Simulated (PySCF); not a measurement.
Input for PySCF:
```python
from pyscf import gto, scf, solvent

mol = gto.M(
    atom='''
B     0.24202355   -0.13325459    0.18816859
C    -1.02470511   -0.90421260   -0.10276437
C    -2.04182611   -1.50407499   -0.34236790
H    -2.92796345   -2.03199848   -0.54872117
Cl    0.38612487    1.45107517   -0.45244876
C     1.40856061   -0.77435029    1.03991355
H     2.16414063   -0.05552057    1.34526076
H     1.90975251   -1.54658759    0.45583513
H     1.02765348   -1.27207121    1.92972349
''',
    basis='6-31g',
    verbose=4,
)

mf = scf.RHF(mol)
mf = mf.PCM()
mf.with_solvent.method = 'COSMO'
mf.with_solvent.eps = 19.264
mf.kernel()
mf.analyze()
```

What does this run give for the HOMO-LUMO gap, dipole moment, number of basis functions, nuclear repulsion energy?


```json
{
 "HOMO-LUMO gap": "13.16 eV",
 "dipole_moment": "2.76 D",
 "number_of_basis_functions": "57",
 "nuclear_repulsion_energy": "167.5526 Eh"
}
```

Roughly what does it cost on one core?

roughly 19 core-seconds.
